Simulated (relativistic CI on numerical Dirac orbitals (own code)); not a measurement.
## Line list: Forbidden lines, Bk⁴⁰⁺

Calculated at this level of theory: Dirac-Coulomb-Breit CI, separate exchange-only KLI orbitals for each configuration, a model potential for QED, unscaled Slater integrals (own radial code, finite nucleus).

Configuration list (outside the closed core [Ar] 3d10): 4s²4p⁶4d¹⁰4f¹¹, 4s²4p⁶4d⁹4f¹², 4s²4p⁶4d¹⁰4f¹⁰5s, 4s²4p⁶4d⁸4f¹³, 4s²4p⁶4d¹⁰4f⁹5s², 4s²4p⁶4d¹⁰4f¹⁰5p, 4s²4p⁵4d¹⁰4f¹², 4s²4p⁶4d¹⁰4f⁹5s5p, 4s²4p⁶4d¹⁰4f¹⁰5d, 4s²4p⁶4d¹⁰4f⁹5p², 4s²4p⁶4d⁹4f¹¹5s, 4s²4p⁶4d⁹4f¹⁰5s², 4s4p⁶4d¹⁰4f¹², 4s²4p⁴4d¹⁰4f¹³, 4s²4p⁶4d¹⁰4f¹⁰6s, 4s²4p⁵4d⁹4f¹³, 4p⁶4d¹⁰4f¹³, 4s4p⁶4d⁹4f¹³, 4s4p⁶4d¹⁰4f¹¹5s, 4s4p⁵4d¹⁰4f¹³, 4p⁶4d¹⁰4f¹²5s. Levels of other configurations are missing.

```csv
λ vac (nm),Lower,Upper,Type,A (s⁻¹),E lower (eV),E upper (eV)
48.394,4s²4p⁶4d¹⁰4f¹¹ ⁴I°13/2 [6],4s²4p⁶4d¹⁰4f¹¹ ²K°13/2 [28],M1,1.19e+04,15.1975,40.8174
55.304,4s²4p⁶4d¹⁰4f¹¹ ⁴I°15/2 [1],4s²4p⁶4d¹⁰4f¹¹ ²K°15/2 [12],M1,3.19e+04,0.0000,22.4189
56.455,4s²4p⁶4d¹⁰4f¹¹ ²H°9/2 [8],4s²4p⁶4d¹⁰4f¹¹ ²G°7/2 [29],M1,1.17e+04,19.5527,41.5142
56.924,4s²4p⁶4d¹⁰4f¹¹ ²K°15/2 [12],4s²4p⁶4d¹⁰4f¹¹ ²L°15/2 [30],M1,2.83e+04,22.4189,44.1993
57.312,4s²4p⁶4d¹⁰4f¹¹ ²H°11/2 [3],4s²4p⁶4d¹⁰4f¹¹ ²I°11/2 [17],M1,1.66e+04,6.5112,28.1446
66.753,4s²4p⁶4d¹⁰4f¹¹ ²P°3/2 [4],4s²4p⁶4d¹⁰4f¹¹ ²P°1/2 [15],M1,2.81e+04,7.6179,26.1915
67.388,4s²4p⁶4d¹⁰4f¹¹ ²K°15/2 [12],4s²4p⁶4d¹⁰4f¹¹ ²K°13/2 [28],M1,2.67e+04,22.4189,40.8174
68.115,4s²4p⁶4d¹⁰4f¹¹ ⁴F°7/2 [10],4s²4p⁶4d¹⁰4f¹¹ ⁴F°5/2 [26],M1,6.95e+04,21.2736,39.4757
68.404,4s²4p⁶4d¹⁰4f¹¹ ²H°9/2 [8],4s²4p⁶4d¹⁰4f¹¹ ²G°7/2 [25],M1,9.42e+03,19.5527,37.6780
68.971,4s²4p⁶4d¹⁰4f¹¹ ⁴S°3/2 [11],4s²4p⁶4d¹⁰4f¹¹ ²P°3/2 [27],M1,5.43e+04,21.9234,39.8997
69.205,4s²4p⁶4d¹⁰4f¹¹ ⁴I°13/2 [6],4s²4p⁶4d¹⁰4f¹¹ ⁴I°11/2 [22],M1,9.55e+04,15.1975,33.1129
70.516,4s²4p⁶4d¹⁰4f¹¹ ²H°11/2 [3],4s²4p⁶4d¹⁰4f¹¹ ⁴G°9/2 [13],M1,3.88e+04,6.5112,24.0936
70.976,4s²4p⁶4d¹⁰4f¹¹ ²P°3/2 [4],4s²4p⁶4d¹⁰4f¹¹ ²D°5/2 [14],M1,1.81e+04,7.6179,25.0864
71.171,4s²4p⁶4d¹⁰4f¹¹ ⁴G°9/2 [13],4s²4p⁶4d¹⁰4f¹¹ ²G°7/2 [29],M1,1.54e+04,24.0936,41.5142
74.889,4s²4p⁶4d¹⁰4f¹¹ ²G°9/2 [2],4s²4p⁶4d¹⁰4f¹¹ ⁴F°7/2 [10],M1,4.54e+04,4.7178,21.2736
75.338,4s²4p⁶4d¹⁰4f¹¹ ²H°9/2 [8],4s²4p⁶4d¹⁰4f¹¹ ⁴I°9/2 [24],M1,3.85e+04,19.5527,36.0098
76.878,4s²4p⁶4d¹⁰4f¹¹ ²G°9/2 [2],4s²4p⁶4d¹⁰4f¹¹ ⁴G°11/2 [9],M1,6.07e+03,4.7178,20.8452
78.131,4s²4p⁶4d¹⁰4f¹¹ ²D°5/2 [5],4s²4p⁶4d¹⁰4f¹¹ ⁴D°7/2 [19],M1,1.45e+04,13.2371,29.1058
78.606,4s²4p⁶4d¹⁰4f¹¹ ⁴D°7/2 [19],4s²4p⁶4d¹⁰4f¹¹ ⁴D°5/2 [32],M1,4.01e+04,29.1058,44.8788
78.852,4s²4p⁶4d¹⁰4f¹¹ ⁴G°5/2 [21],4s²4p⁶4d¹⁰4f¹¹ ⁴D°5/2 [32],M1,2.30e+04,29.1551,44.8788
80.395,4s²4p⁶4d¹⁰4f¹¹ ²D°5/2 [5],4s²4p⁶4d¹⁰4f¹¹ ⁴D°3/2 [18],M1,4.09e+04,13.2371,28.6589
81.582,4s²4p⁶4d¹⁰4f¹¹ ⁴I°15/2 [1],4s²4p⁶4d¹⁰4f¹¹ ⁴I°13/2 [6],M1,5.91e+04,0.0000,15.1975
81.759,4s²4p⁶4d¹⁰4f¹¹ ⁴G°11/2 [9],4s²4p⁶4d¹⁰4f¹¹ ⁴I°9/2 [24],M1,2.82e+04,20.8452,36.0098
82.204,4s²4p⁶4d¹⁰4f¹¹ ²L°17/2 [20],4s²4p⁶4d¹⁰4f¹¹ ²L°15/2 [30],M1,2.03e+04,29.1169,44.1993
83.576,4s²4p⁶4d¹⁰4f¹¹ ²G°9/2 [2],4s²4p⁶4d¹⁰4f¹¹ ²H°9/2 [8],M1,2.71e+04,4.7178,19.5527
86.497,4s²4p⁶4d¹⁰4f¹¹ ²H°11/2 [3],4s²4p⁶4d¹⁰4f¹¹ ⁴G°11/2 [9],M1,1.29e+04,6.5112,20.8452
86.669,4s²4p⁶4d¹⁰4f¹¹ ²P°3/2 [4],4s²4p⁶4d¹⁰4f¹¹ ⁴S°3/2 [11],M1,3.36e+04,7.6179,21.9234
95.069,4s²4p⁶4d¹⁰4f¹¹ ²H°11/2 [3],4s²4p⁶4d¹⁰4f¹¹ ²H°9/2 [8],M1,1.13e+04,6.5112,19.5527
95.823,4s²4p⁶4d¹⁰4f¹¹ ²F°7/2 [7],4s²4p⁶4d¹⁰4f¹¹ ⁴G°5/2 [21],M1,2.63e+04,16.2162,29.1551
101.07,4s²4p⁶4d¹⁰4f¹¹ ⁴G°11/2 [9],4s²4p⁶4d¹⁰4f¹¹ ⁴I°11/2 [22],M1,7.16e+03,20.8452,33.1129
```

Terms are leading LS components. Brackets give the number of a level in order of energy, since labels repeat. The list gives strong lines, with weight on those to low levels, among the lowest 400 of 9817 levels, so that lines to higher ones, which can be the strongest, are missing. Levels whose partners in the same complex of configurations lie outside the list can be far off, and so can their lines. Rates are taken at the computed energies, electric ones in the length gauge.

At this charge energies of transitions that change n are usually good to better than 1 %, and those within a shell (Δn = 0) to a few per cent. Terms inside the open d or f shell come out 10 to 20 % too wide with unscaled integrals.

LS names give the leading component of a level, which can be under half, so a name can repeat, a term be missing and a line seem to break the LS rules.

The run behind this needed 18 s of wall time on one thread (processor not recorded).
